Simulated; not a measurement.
The mean radii <r> (bohr) of the occupied orbitals of an atom or ion are listed with their occupations. All-electron calculation, scalar-relativistic Kohn-Sham, PBE, spin-unpolarised, spherical densities, point nucleus. Program: a radial shooting solver on a logarithmic mesh with Libxc functionals.

| orbital | occ. | <r> |
|---|---|---|
| 1s | 2 | 0.01319 |
| 2s | 2 | 0.05494 |
| 2p | 6 | 0.05138 |
| 3s | 2 | 0.1346 |
| 3p | 4 | 0.1365 |

Name the element and its charge.

Answer. Z = 94, plutonium, charge +78: Pu78+ in [Ne] 3s2 3p4. The 1s radius gives Z: for a bare nucleus <r> = (2 gamma + 1)/(2Z) with gamma = sqrt(1 - (Z/c)^2), 0.01306 bohr for Z = 94, and screening makes it slightly larger (0.01319 here). The occupations add up to 16, and the charge is Z minus that.

Timing: the calculation behind this took 0.09 s on one thread (processor not recorded).
